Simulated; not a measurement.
Reactions of C₂H₃FOZn, SMILES `[F][Zn][CH]1CO1`.

Calculated with an electronic-structure code (gas phase, PBE0-D4/def2-TZVP geometries, no zero-point term in ΔE). CCSD(T)/CBS adds triple-zeta CCSD(T) − MP2 to the extrapolated MP2 energy (def2 sets, frozen cores). This one scheme is used for every species, atoms too. Functionals use def2-TZVPP. Open shells (•) are unrestricted, without spin–orbit coupling. Spin–orbit coupling would lower the free atoms: a little for C, F, O. Bonds to Br, Zn are less sure, by a few kJ/mol each and by 10 to 20 or more in all where they break to atoms, as the def2 sets lack core-valence functions. Scalar relativity is left out up to krypton. One conformer a species, not always the lowest.

```csv
reaction,MP2/CBS(def2) (kJ/mol),PBE0-D4 (kJ/mol),CCSD(T)/CBS(def2) (kJ/mol)
`[F][Zn][CH]1CO1` + HBr → `[F][Zn][Br]` + `C1CO1`,-163,-157,-165
`[F][Zn][CH]1CO1` + H₂ → `[F][ZnH]` + `C1CO1`,-39,-52,-47
`[F][Zn][CH]1CO1` + CH₃OH → `C[O][Zn][F]` + `C1CO1`,-41,-33,-42
`[F][Zn][CH]1CO1` + CH₃OH → `OCC1CO1` + `[F][ZnH]`,-16,-23,-20
`[F][Zn][CH]1CO1` + silanol → `[F][Zn][O][SiH3]` + `C1CO1`,-72,-60,-74
`[F][Zn][CH]1CO1` → 2 C• + F• + 3 H• + O• + Zn (atom),2977,2878,2859
`[F][Zn][CH]1CO1` + tert-butanol → `CC(C)(C)[O][Zn][F]` + `C1CO1`,-51,-41,-52
`[F][Zn][CH]1CO1` + HCl → `[F][Zn][Cl]` + `C1CO1`,-144,-139,-147
`[F][Zn][CH]1CO1` + `COC(O)S` → `C[O][Zn][F]` + `O[C@H](S)[C@@H]1CO1`,-81,-63,-77
`[F][Zn][CH]1CO1` + `CC(C)S` → `C[CH](S)[Zn][F]` + `CC1CO1`,-9,-10,-9
```

Largest T1 diagnostic: 0.018, for `[F][ZnH]`.

Wall-clock times of runs on species here (2 to 16 atoms): PBE0-D4/def2-TZVPP single point (20 runs), 0.05 to 12 s each on 2 to 4 threads, plus one NVIDIA H100 GPU for one of the runs; PBE0-D4/def2-TZVP vibrational analysis (15 runs), 0.15 s to 4.9 min each on 2 to 4 threads, plus one NVIDIA H100 GPU for one of the runs. They ran on various AMD EPYC, Arm Neoverse and Intel Xeon processors (where recorded). Some hosts and some GPUs were shared with other jobs. The program was a development build.
